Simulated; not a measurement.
Reactions of CH7BFGeN (`C[N]([GeH3])BF`).

Calculated with an electronic-structure code (gas phase, PBE0-D4/def2-TZVP geometries, no zero-point term in ΔE). CBS: MP2 limit from def2 TZ/QZ plus the TZ coupled-cluster correction, frozen cores. This one scheme is used for every species, atoms too. Functionals use def2-TZVPP. Open shells (•) are unrestricted, without spin–orbit coupling. Spin–orbit coupling would lower the free atoms: a little for B, C, F; clearly for Ge. def2 core potentials past Kr. For Br, Ge, In outer-core shells are correlated without core-valence functions, so the limit isn't a true one: a few kJ/mol of doubt a bond, and 10 to 20 or more in all where bonds break to atoms. Scalar relativity is left out up to krypton. One conformer a species, not always the lowest.

```
                                                         reaction  CCSD(T)/CBS(def2) (kJ/mol)
                    `C[N]([GeH3])BF` + H₂ → `B[N](C)[GeH3]` + H–F                         111
          `C[N]([GeH3])BF` + `F[SiH3]` → `F[SiH2][GeH3]` + `CNBF`                          -6
     `C[N]([GeH3])BF` + `[SH][GeH3]` → `[GeH3][S][GeH3]` + `CNBF`                           ?
  `C[N]([GeH3])BF` + `OC#C[SiH3]` → `[SiH3]C#C[O][GeH3]` + `CNBF`                         -39
`C[N]([GeH3])BF` + `C[O][InH2]` → `FB[O][InH2]` + `C[N](C)[GeH3]`                         -64
                `C[N]([GeH3])BF` → B• + C• + F• + Ge• + 7 H• + N•                           ?
               `C[N]([GeH3])BF` + `OBO` → `OBOBF` + `C[NH][GeH3]`                          23
           `C[N]([GeH3])BF` + `N=CO` → `O/C=N/BF` + `C[NH][GeH3]`                          59
                  `C[N]([GeH3])BF` + HBr → `FBBr` + `C[NH][GeH3]`                          61
                `C[N]([GeH3])BF` + `NBS` → `NB[S][GeH3]` + `CNBF`                           ?
```

Fill in the missing values. (An estimate is asked.)

Computed: `C[N]([GeH3])BF` + `[SH][GeH3]` → `[GeH3][S][GeH3]` + `CNBF`: -49.1 kJ/mol; `C[N]([GeH3])BF` → B• + C• + F• + Ge• + 7 H• + N•: +4312.9 kJ/mol; `C[N]([GeH3])BF` + `NBS` → `NB[S][GeH3]` + `CNBF`: -42.5 kJ/mol.

Largest T1 diagnostic: 0.017, for `C[O][InH2]`.

Wall times of runs on species here (2 to 13 atoms): PBE0-D4/def2-TZVPP single point (23 runs), 0.05 to 5 s each on 2 to 4 threads; PBE0-D4/def2-TZVP relaxation (23 runs), 0.15 to 68 s each on 2 to 4 threads, plus one NVIDIA H100 GPU for one of the runs; CCSD(T)/def2-TZVPP single point (23 runs), 0.1 s to 5 min each on 2 to 4 threads, plus one NVIDIA H100 GPU for 2 of the runs; PBE0-D4/def2-TZVP vibrational analysis (21 runs), 0.15 s to 3.4 min each on 2 to 4 threads, plus one NVIDIA H100 GPU for one of the runs. They ran on various AMD EPYC, Arm Neoverse and Intel Xeon processors (where recorded). Some hosts and some GPUs were shared with other jobs. The program was a development build.
